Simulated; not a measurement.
Reactions of CH6ClFO2Si2 (`O[SiH](F)C[SiH](O)Cl`).

Isolated molecules relaxed with PBE0-D4/def2-TZVP; ΔE leaves out vibrations. CCSD(T)/CBS is the MP2 limit (def2-TZVPP, def2-QZVPP) plus CCSD(T) − MP2 in def2-TZVPP, frozen cores. This one scheme is used for every species. def2 core potentials past Kr. For Br, Ge, Te outer-core shells are correlated without core-valence functions, which leaves a few kJ/mol of doubt a bond. Scalar relativity is left out up to krypton. Each species was taken in one conformer, which may not be the lowest.

| reaction | HF/CBS(def2) (kcal/mol) | CCSD(T)/CBS(def2) (kcal/mol) |
| --- | --- | --- |
| `O[Si@H](Cl)C[Si@@H](O)F` + `[BH2][GeH2][F]` → `O[Si@H](F)C[Si@H](O)F` + `[BH2][GeH2][Cl]` | -18.1 | -17.1 |
| `O[Si@H](Cl)C[Si@@H](O)F` + `CBBO` → `O[SiH](O)C[SiH](O)Cl` + `CBBF` | 6.7 | 5.8 |
| `O[Si@H](Cl)C[Si@@H](O)F` + HBr → `O[SiH](Cl)Br` + `C[SiH](O)F` | -21.4 | -18.2 |
| `O[Si@H](Cl)C[Si@@H](O)F` + `C#C[SiH](Cl)Cl` → `O[SiH](Cl)C#C[SiH](Cl)Cl` + `C[SiH](O)F` | -6.4 | -3.6 |
| `O[Si@H](Cl)C[Si@@H](O)F` + `C=N` → `C=N[SiH](O)F` + `C[SiH](O)Cl` | -12.6 | -7.2 |
| `O[Si@H](Cl)C[Si@@H](O)F` + `C[Te][SiH2]O` → `C[Te][SiH](O)F` + `O[SiH2]C[SiH](O)Cl` | 1.8 | 0.6 |
| `O[Si@H](Cl)C[Si@@H](O)F` + `NBS` → `O[SiH](F)NBS` + `C[SiH](O)Cl` | -15.1 | -11.1 |
| `O[Si@H](Cl)C[Si@@H](O)F` + `[NH2][GeH3]` → `O[SiH](F)[NH][GeH3]` + `C[SiH](O)Cl` | -19.5 | -15.4 |
| `O[Si@H](Cl)C[Si@@H](O)F` + `CC(O)F` → `O[SiH](O)C[SiH](O)F` + `CC(F)Cl` | 2.1 | -0.9 |
| `O[Si@H](Cl)C[Si@@H](O)F` + `F[SiH2]Cl` → `O[Si@H](Cl)[Si@H](F)Cl` + `C[SiH](O)F` | 10.0 | 9.9 |

Largest T1 diagnostic: 0.013, for `CBBO`.

Wall-clock times of runs on species here (2 to 14 atoms): PBE0-D4/def2-TZVPP single point (27 runs), 0.5 to 10 s each on 2 to 4 threads, plus one NVIDIA H100 GPU for 6 of the runs; PBE0-D4/def2-TZVP vibrational analysis (19 runs), 3.5 s to 5.1 min each on 2 to 4 threads, plus one NVIDIA H100 GPU for 2 of the runs. They ran on various AMD EPYC, Arm Neoverse and Intel Xeon processors (where recorded). Some hosts and some GPUs were shared with other jobs. The program was a development build.
